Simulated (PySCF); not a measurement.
**Solvent effects on NMR parameters**

Molfile (atoms numbered from 1):
```
C6H9ClO2
     RDKit          3D

 18 17  0  0  0  0  0  0  0  0999 V2000
    0.8397    1.8471    0.3162 C   0  0  0  0  0  0  0  0  0  0  0  0
   -0.3798    0.9527    0.1976 C   0  0  0  0  0  0  0  0  0  0  0  0
   -1.7108    1.6117    0.4148 C   0  0  0  0  0  0  0  0  0  0  0  0
   -1.8307    2.9374    0.7010 C   0  0  0  0  0  0  0  0  0  0  0  0
   -3.0989    3.6033    0.9231 C   0  0  0  0  0  0  0  0  0  0  0  0
   -4.2067    3.1774    0.9107 O   0  0  0  0  0  0  0  0  0  0  0  0
   -2.8234    5.3735    1.2678 Cl  0  0  0  0  0  0  0  0  0  0  0  0
   -2.8081    0.8670    0.3199 O   0  0  0  0  0  0  0  0  0  0  0  0
   -2.7571   -0.5117    0.0492 C   0  0  0  0  0  0  0  0  0  0  0  0
    1.7541    1.2629    0.1419 H   0  0  0  0  0  0  0  0  0  0  0  0
    0.8167    2.6615   -0.4226 H   0  0  0  0  0  0  0  0  0  0  0  0
    0.9151    2.2971    1.3169 H   0  0  0  0  0  0  0  0  0  0  0  0
   -0.3984    0.4774   -0.7992 H   0  0  0  0  0  0  0  0  0  0  0  0
   -0.2984    0.1147    0.9122 H   0  0  0  0  0  0  0  0  0  0  0  0
   -0.9344    3.5460    0.7720 H   0  0  0  0  0  0  0  0  0  0  0  0
   -3.7993   -0.8520    0.0261 H   0  0  0  0  0  0  0  0  0  0  0  0
   -2.2928   -0.7265   -0.9268 H   0  0  0  0  0  0  0  0  0  0  0  0
   -2.2210   -1.0681    0.8350 H   0  0  0  0  0  0  0  0  0  0  0  0
  1  2  1  0
  2  3  1  0
  3  4  2  0
  4  5  1  0
  5  6  2  0
  5  7  1  0
  3  8  1  0
  8  9  1  0
  1 10  1  0
  1 11  1  0
  1 12  1  0
  2 13  1  0
  2 14  1  0
  4 15  1  0
  9 16  1  0
  9 17  1  0
  9 18  1  0
M  END
```

GIAO PBE0/pcSseg-1 in PySCF 2.14.0 with density-fitted response routines on one PBE0-D3(BJ)/def2-SVP conformer, non-relativistic, equivalent nuclei averaged. Solvents enter as an IEF-PCM continuum (cyclohexane with ε = 2.0, dichloromethane with ε = 8.9) around the gas-phase geometry. Shifts are referred to TMS computed in the same medium.

Gas phase, δ in ppm: C3 178.6, C5 165.2, C4 103.1, C9 53.3, C2 24.8, C1 10.4, H15 4.89, H16/H17/H18 3.68, H13/H14 2.07, H10/H11/H12 1.09. Dipole moment 7.18 D.

(1) How does each δ change in the continuum?

(2) Which of the listed nuclei move most (in ppm), and what does the model miss? (N and O are left out, as their reference compounds move with the solvent too.)

## Answers

(1) 
```tsv
atoms	environment	Δδ, cyclohexane	Δδ, dichloromethane
C3	alkene carbon bearing oxygen	+4.5	+9.6
C5	carbonyl carbon	+1.2	+2.7
C4	β carbon of an enol-ether or enamine type C=C	-0.8	-1.5
C9	methyl carbon bonded to O	+0.9	+2.0
C2	allylic sp3 CH2	+0.9	+2.0
C1	methyl carbon	+0.2	+0.4
H15	hydrogen on a β carbon of an enol-ether or enamine type C=C	+0.03	+0.09
H16/H17/H18	hydrogen on a methyl carbon bonded to O	+0.10	+0.21
H13/H14	hydrogen on an allylic sp3 CH2	+0.13	+0.32
H10/H11/H12	hydrogen on a methyl carbon	+0.02	+0.02
```

Changes are relative to the gas phase. The dipole moment becomes 8.03 D in cyclohexane, 9.00 D in dichloromethane.

(2) C3 (alkene carbon bearing oxygen, +9.6 ppm) in dichloromethane. A continuum only polarises the solute; specific hydrogen bonds, the anisotropy of aromatic solvents and changes of geometry or conformer are outside it.

Timing: 3 timed runs behind this (PBE0/pcSseg-1 NMR shielding; inputs of 18 atoms) took 31 to 38 s of wall time each, on one thread of Arm Neoverse V2. The hosts were shared with other jobs, which can slow a run.
